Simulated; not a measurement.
`C[O][Al]([F])[O]C` + `C=[C]([AlH2])S` → `C=[C]([AlH2])SC` + `C[O][Al]([OH])[F]`  (substitution at a C–O bond)

Calculated with an electronic-structure code (gas phase, PBE0-D4/def2-TZVP geometries, no zero-point term in ΔE). CBS: MP2 limit from def2 TZ/QZ plus the TZ coupled-cluster correction, frozen cores. This one scheme is used for every species. DFT in def2-TZVPP. HSE06 is defined as in plane-wave codes. Each species was taken in one conformer, which may not be the lowest.

```tsv
level	ΔE (kJ/mol)	difference from CCSD(T)/CBS
LDA (SPW92)	-60.1	0.6
revPBE-D4	-61.8	-1.1
r2SCAN-D4	-59.2	1.5
HSE06-D4	-58.7	2.0
CAM-B3LYP-D4	-49.8	10.9
ωB97X-V	-54.0	6.7
PBE-QIDH	-60.4	0.3
r2SCAN0	-58.2	2.5
HSE06	-57.0	3.7
HF/def2-SVP	-22.0	38.7
CCSD(T)/def2-SVP	-36.5	24.2
MP2/def2-TZVPP	-65.5	-4.8
SCS-MP2/def2-TZVPP	-57.8	2.9
HF/CBS(def2)	-38.1	22.6
MP2/CBS(def2)	-69.4	-8.7
CCSD/CBS(def2)	-57.3	3.4
CCSD(T)/CBS	-60.7	0
```

Largest T1 diagnostic among the species: 0.012.

In def2-TZVPP, CCSD(T) changes the Hartree–Fock value by −18.0 kJ/mol (the triples alone add −3.3 kJ/mol) and MP2 changes it by −26.7 kJ/mol. The D4 term adds −3.8 kJ/mol with B3LYP and −1.8 kJ/mol with PBE0; it sums over pairs of atoms, weighted by their polarisabilities, and B3LYP, whose exchange is more repulsive, gets the larger term. Leaving LDA and LC-ωPBE aside and taking each functional with its dispersion term where it has one, the values spread over 12.0 kJ/mol, from revPBE-D4 to CAM-B3LYP-D4.

B3LYP here is the variant with VWN-RPA as its local correlation; programs differ in this.

CCSD(T)/CBS has its own doubt, a few kJ/mol and more with outer-core shells, so smaller differences from it don't rank the levels.

Wall times of runs on species here (9 to 12 atoms): revPBE-D4/def2-TZVPP single point (4 runs), 0.9 to 2.7 s each; CAM-B3LYP-D4/def2-TZVPP single point (4 runs), 1.4 to 5.5 s each; r2SCAN-D4/def2-TZVPP single point (4 runs), 1.7 to 6 s each; PBE0-D4/def2-TZVP vibrational analysis (4 runs), 74 s to 4 min each. They ran on 2 to 4 threads of various AMD EPYC and Arm Neoverse processors (where recorded). Some hosts were shared, so the times are rough. The program was a development build.
